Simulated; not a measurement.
The numbers below are computed, except where a source is named.
He II, 1 electrons, occupied as 1s1.

Level of theory: scalar-relativistic Kohn-Sham, r2SCAN, spin-polarised, spherical densities, finite nucleus; open shells are filled with parallel spins first; meta-GGA in the generalised Kohn-Sham scheme; Gaussian nuclear charge, rms radius 1.6755 fm (a radial shooting solver on a logarithmic mesh with Libxc functionals).

Energy parts (hartree):
total: -2.00027
kinetic: 2.00049
electron-nucleus: -4.00043
Hartree: 0.62301
exchange-correlation: -0.62335

Orbitals (lengths in bohr, moments of r in powers of bohr; <r^-3> diverges for s and p1/2):
| orbital | occ. | eigenvalue (hartree) | <r^-3> | <1/r> |
|---|---|---|---|---|
| 1s up | 1 | -1.58812 | - | 2.000 |

The highest occupied level is 1s up at -43.215 eV. Summed over all electrons, <r^2> = 0.7620 bohr^2, which gives a Langevin (diamagnetic) susceptibility term of -0.603 x 10^-6 cm^3/mol. The electron density at the nucleus is 2.582 e/bohr^3 (large components only). Spin moment in Bohr magnetons: 1.

Time and hardware: the calculation behind this took 0.02 s on one thread (processor not recorded).
